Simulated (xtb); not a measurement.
xtb input (GFN1-xTB):

```bash
xtb mol.xyz --gfn 1 --sp --chrg 0 --uhf 0
```
mol.xyz:
```
3

Ge    -0.00240866    -0.00173413     1.02787132
Br     1.02520451    -1.51961699    -0.47004929
Br    -1.02300231     1.52120248    -0.46971877
```

End of the output:

```
         :::::::::::::::::::::::::::::::::::::::::::::::::::::
         ::                     SUMMARY                     ::
         :::::::::::::::::::::::::::::::::::::::::::::::::::::
         :: total energy              -9.502214787842 Eh    ::
         :: gradient norm              0.018381001398 Eh/a0 ::
         :: HOMO-LUMO gap              2.243252204065 eV    ::
         ::.................................................::
         :: SCC energy                -9.512303994526 Eh    ::
         :: -> electrostatic           0.010135583241 Eh    ::
         :: repulsion energy           0.011331359191 Eh    ::
         :: dispersion energy         -0.001242152506 Eh    ::
         :: halogen bond corr.         0.000000000000 Eh    ::
         :: add. restraining           0.000000000000 Eh    ::
         :: total charge              -0.000000000000 e     ::
         :::::::::::::::::::::::::::::::::::::::::::::::::::::

           -------------------------------------------------
          |                Property Printout                |
           -------------------------------------------------

    * Orbital Energies and Occupations

         #    Occupation            Energy/Eh            Energy/eV
      -------------------------------------------------------------
         1        2.0000           -0.6637603             -18.0618
         2        2.0000           -0.6631027             -18.0439
         3        2.0000           -0.4938138             -13.4374
         4        2.0000           -0.4342267             -11.8159
         5        2.0000           -0.4207786             -11.4500
         6        2.0000           -0.4171569             -11.3514
         7        2.0000           -0.4079053             -11.0997
         8        2.0000           -0.3967053             -10.7949
         9        2.0000           -0.3605557              -9.8112 (HOMO)
        10                         -0.2781177              -7.5680 (LUMO)
        11                         -0.1777401              -4.8366
        12                         -0.1690586              -4.6003
        13                         -0.0779738              -2.1218
        14                         -0.0776435              -2.1128
        15                         -0.0681618              -1.8548
Note: The following floating-point exceptions are signalling: IEEE_DENORMAL
normal termination of xtb
        16                         -0.0516260              -1.4048
        17                         -0.0463429              -1.2611
        18                         -0.0436151              -1.1868
        19                         -0.0309922              -0.8433
        20                         -0.0256164              -0.6971
       ...                                ...                  ...
        27                          0.2500971               6.8055
      -------------------------------------------------------------
                  HL-Gap            0.0824380 Eh            2.2433 eV
             Fermi-level           -0.3193367 Eh           -8.6896 eV

  Mulliken/CM5 charges         n(s)   n(p)   n(d)
     1Ge    0.30063  0.25150   1.757  1.543  0.400
     2Br   -0.15032 -0.12575   1.964  5.175  0.011
     3Br   -0.15032 -0.12575   1.964  5.175  0.011

Wiberg/Mayer (AO) data.
largest (>0.10) Wiberg bond orders for each atom

 ---------------------------------------------------------------------------
     #   Z sym  total        # sym  WBO       # sym  WBO       # sym  WBO
 ---------------------------------------------------------------------------
     1  32 Ge   2.764 --     2 Br   1.382     3 Br   1.382
     2  35 Br   1.420 --     1 Ge   1.382
     3  35 Br   1.420 --     1 Ge   1.382
 ---------------------------------------------------------------------------

Topologies differ in total number of bonds
Writing topology from bond orders to xtbtopo.mol

 dipole moment from electron density (au)
     X       Y       Z
  -0.0024  -0.0017   1.0165  total (Debye):    2.584

           -------------------------------------------------
          | TOTAL ENERGY               -9.502214787842 Eh   |
          | GRADIENT NORM               0.018381001398 Eh/α |
          | HOMO-LUMO GAP               2.243252204065 eV   |
           -------------------------------------------------

------------------------------------------------------------------------
------------------------------------------------------------------------
 total:
 SCF:
```
